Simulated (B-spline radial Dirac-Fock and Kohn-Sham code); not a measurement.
**How the binding energies of Ds⁶⁷⁺ add up**

System: darmstadtium as Ds⁶⁷⁺, [Kr] 4d7 (predicted ground configuration); nuclear rms radius 6.0522 fm (A = 282).

The computed values come from a radial finite-basis atomic code: Dirac-Fock ΔSCF + Breit + QED. The model has no electron correlation. Energies are counted from the vacuum level. Subshells whose hole state is unreliable or did not converge are left out.

All terms are in eV, carry their sign (relaxation lowers the binding energy) and add up to the binding energy; ⟨r⟩ is the mean radius of the orbital in the initial state.

| subshell | −ε (Koopmans) | relaxation | Gaunt | retardation | self-energy | vacuum polarisation | binding energy | ⟨r⟩ (bohr) |
| --- | --- | --- | --- | --- | --- | --- | --- | --- |
| K | 187302.7 | -85.16 | -1021.73 | 99.16 | -746.85 | 252.20 | 185800.3 | 0.010 |
| L1 | 41173.2 | -34.69 | -142.76 | 12.43 | -141.28 | 47.94 | 40914.9 | 0.042 |
| L2 | 40121.4 | -42.19 | -232.90 | 17.34 | -29.39 | 11.21 | 39845.5 | 0.033 |
| L3 | 30322.4 | -31.31 | -130.09 | 34.25 | -12.76 | -1.23 | 30181.3 | 0.046 |
| M1 | 13935.9 | -9.91 | -33.29 | 3.28 | -33.38 | 11.81 | 13874.4 | 0.109 |
| M2 | 13448.9 | -11.47 | -51.47 | 3.09 | -7.93 | 3.10 | 13384.2 | 0.101 |
| M3 | 11016.9 | -8.13 | -28.84 | 7.83 | -3.98 | -0.39 | 10983.4 | 0.123 |
| M5 | 9860.6 | -9.77 | -15.93 | 2.40 | 0.57 | -0.39 | 9837.5 | 0.111 |
| N1 | 6399.2 | -1.71 | -11.18 | 1.25 | -10.88 | 3.87 | 6380.6 | 0.223 |
| N2 | 6166.0 | -1.95 | -16.62 | 1.13 | -2.55 | 1.05 | 6147.0 | 0.218 |
| N3 | 5356.9 | -1.36 | -9.30 | 2.76 | -1.35 | -0.14 | 5347.6 | 0.250 |
| N4,5 | 4933.5 | -1.49 | -5.78 | 0.97 | 0.26 | -0.13 | 4927.3 | 0.246 |

For the deepest level, K (1s), the Breit terms make up -0.497 % of the binding energy, QED -0.266 % and orbital relaxation -0.046 %.

Spin-orbit splittings: 2p 9664.2 eV, 3p 2400.8 eV, 4p 799.5 eV.

Going to the tabulated ground configuration of the next ion removes an electron from N4,5 (4d), computed at 4927.3 eV. NIST lists 4870 ± 40 eV as the ionisation energy of this species (theoretical), -57.29 eV from the computed value. Where a p, d or f shell is open in either ion the computed value averages over both j values and all terms, while the table refers to the lowest levels; that difference holds spin-orbit splitting (largest in heavy or highly charged ions), term energies where several electrons share open shells, and correlation, and it can reach 10 % or more.
